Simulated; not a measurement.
Po IV, 81 electrons, occupied as [Hg] 7p1 (not the ground configuration). Calculated with a radial shooting solver on a logarithmic mesh with Libxc functionals: scalar-relativistic Kohn-Sham, LDA (Slater exchange, VWN5 correlation), spin-unpolarised, spherical densities, point nucleus.

Unscreened Slater integrals over Kohn-Sham orbitals (hartree). Empty in this configuration: 6p.

| integral | value |
|---|---|
| F0(7p,7p) | 0.18954 |
| F2(7p,7p) | 0.10479 |
| F0(7p,6s) | 0.23816 |
| G1(7p,6s) | 0.027824 |
| F0(7p,5d) | 0.24975 |
| F2(7p,5d) | 0.042321 |
| G1(7p,5d) | 0.011134 |
| G3(7p,5d) | 0.011056 |
| F0(7p,5p) | 0.25338 |
| F2(7p,5p) | 0.033682 |
| G0(7p,5p) | 0.0053643 |
| G2(7p,5p) | 0.0076823 |
| F0(7p,6p) | 0.23147 |
| F2(7p,6p) | 0.074931 |
| G0(7p,6p) | 0.014793 |
| G2(7p,6p) | 0.021508 |
| F0(6s,6s) | 0.47576 |
| F0(6s,5d) | 0.55697 |
| G2(6s,5d) | 0.11494 |
| F0(6s,5p) | 0.57922 |
| G1(6s,5p) | 0.049119 |
| F0(6s,6p) | 0.42640 |
| G1(6s,6p) | 0.26971 |
| F0(5d,5d) | 0.77776 |
| F2(5d,5d) | 0.40973 |
| F4(5d,5d) | 0.27542 |
| F0(5d,5p) | 0.85871 |
| F2(5d,5p) | 0.43919 |
| G1(5d,5p) | 0.53929 |
| G3(5d,5p) | 0.33698 |
| F0(5d,6p) | 0.47585 |
| F2(5d,6p) | 0.16267 |
| G1(5d,6p) | 0.060046 |
| G3(5d,6p) | 0.053555 |
| F0(5p,5p) | 0.97765 |
| F2(5p,5p) | 0.52738 |
| F0(5p,6p) | 0.49011 |
| F2(5p,6p) | 0.13046 |
| G0(5p,6p) | 0.023419 |
| G2(5p,6p) | 0.032038 |
| F0(6p,6p) | 0.39271 |
| F2(6p,6p) | 0.21631 |

Derived for the open shells (J is the average intra-shell exchange parameter used in DFT+U). 7p: J = F2/5 = 0.02096 hartree.

The calculation behind this took 0.2 s (wall time) on one thread (processor not recorded).
